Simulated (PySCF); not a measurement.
Level of theory: TPSSh-D3(BJ)/def2-TZVP // B3LYP-D3(BJ)/def2-TZVP in PySCF. All species are isolated molecules in the gas phase. One relaxed conformer stands for a flexible species; it need not be the lowest. Delta-SCF ions had no search for a lower state. Excitations are Tamm–Dancoff values on a coarser integration grid. The basis has no diffuse functions, so Rydberg states are missing or too high.

Reference species (SMILES): `[C-]#[N+]C(C)=O` (neutral, multiplicity 1).

| Item | Value |
|---|---|
| S1 oscillator strength | 0.004 |
| vertical ionisation energy (Delta-SCF) | 10.82 eV |
| T1 excitation (TDA) | 3.90 eV |

Changed species: `CC(=O)O[SiH3]` (O–C–O–Si torsion 0°) (X = siloxy; the reference has X = isocyano).

### Question
Predict the effect on the S1 oscillator strength, vertical ionisation energy (Delta-SCF) and T1 excitation (TDA).

### Answer
the S1 oscillator strength is nearly the same; the vertical ionisation energy (Delta-SCF) drops by 0.46 eV, to 10.36 eV; the T1 excitation (TDA) goes up by 1.35 eV, to 5.25 eV.
